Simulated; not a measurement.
`CN(C)[SiH](N)F` → `CN(C)[Si]F` + NH₃  (silylene formation by 1,1-elimination)

Isolated molecules relaxed with PBE0-D4/def2-TZVP; ΔE leaves out vibrations. CCSD(T)/CBS is the MP2 limit (def2-TZVPP, def2-QZVPP) plus CCSD(T) − MP2 in def2-TZVPP, frozen cores. This one scheme is used for every species. Functionals use def2-TZVPP. B3LYP here is the variant with VWN-RPA as its local correlation; programs differ in this. One conformer a species, not always the lowest.

`CN(C)[SiH](N)F`:

Z-matrix (Å, degrees):
```
C
N 1 1.443
H 1 1.098 2 110.8
H 1 1.092 2 110.5 3 -119.6
H 1 1.099 2 111.9 3 120.1
C 2 1.444 1 113.6 3 -59.7
Si 2 1.697 1 122.2 3 132.2
H 6 1.091 2 110.2 1 179.5
H 6 1.098 2 111.7 1 -60.1
H 6 1.098 2 110.8 1 59.8
N 7 1.701 2 109.3 1 -151.9
F 7 1.606 2 115.7 1 92.5
H 7 1.482 2 105.9 1 -23.1
H 11 1.006 7 120.7 2 -151.9
H 11 1.005 7 121.9 2 55.1
```

`CN(C)[Si]F`:

```xyz
11

C    -0.920    1.015    0.289
N     0.232    0.141    0.238
C     0.093   -0.953   -0.695
Si    1.566    0.495    1.247
F     2.561   -0.724    0.839
H    -0.751    1.819    1.011
H    -1.819    0.467    0.593
H    -1.116    1.470   -0.689
H    -0.769   -1.579   -0.435
H     0.989   -1.572   -0.685
H    -0.064   -0.578   -1.714
```

NH₃:

Cartesian coordinates in Å:
```
N -0.279 0.024 0.029
H -0.001 0.024 -0.945
H 0.212 0.787 0.479
H 0.068 -0.835 0.437
```

```csv
level,ΔE (kJ/mol),difference from CCSD(T)/CBS
PBE-D4,178.4,-18.5
B3LYP-D4,187.3,-9.6
r2SCAN,202.8,5.9
B3LYP,174.7,-22.2
HF/def2-TZVPP,205.8,8.9
MP2/def2-TZVPP,205.8,8.9
SCS-MP2/def2-TZVPP,199.2,2.3
MP2/def2-QZVPP,208.2,11.3
MP2/CBS(def2),209.9,13.0
CCSD/CBS(def2),199.6,2.7
CCSD(T)/CBS,196.9,0
```

Largest T1 diagnostic among the species: 0.013.

The D4 term adds +12.6 kJ/mol with B3LYP and +7.1 kJ/mol with PBE0; it sums over pairs of atoms, weighted by their polarisabilities, and B3LYP, whose exchange is more repulsive, gets the larger term. From PBE to PBE0 (25 % exact exchange), in def2-TZVPP and without D4, ΔE moves by +22.0 kJ/mol.

CCSD(T)/CBS has its own doubt, a few kJ/mol and more with outer-core shells, so smaller differences from it don't rank the levels.

Wall times of runs on species here (4 to 15 atoms): PBE-D4/def2-TZVPP single point (3 runs), 1.1 to 2.7 s each on 2 to 4 threads, plus one NVIDIA H100 GPU for one of the runs; B3LYP-D4/def2-TZVPP single point (3 runs), 0.83 to 2.9 s each on 2 to 4 threads, plus one NVIDIA H100 GPU for one of the runs; CCSD(T)/def2-QZVPP single point, 10 s on 2 threads; PBE0-D4/def2-TZVP vibrational analysis (2 runs), 7.5 to 71 s each on 2 to 4 threads. They ran on AMD EPYC 7R13 or AMD EPYC 9R45. The hosts and some GPUs were shared, and the program was a development build.
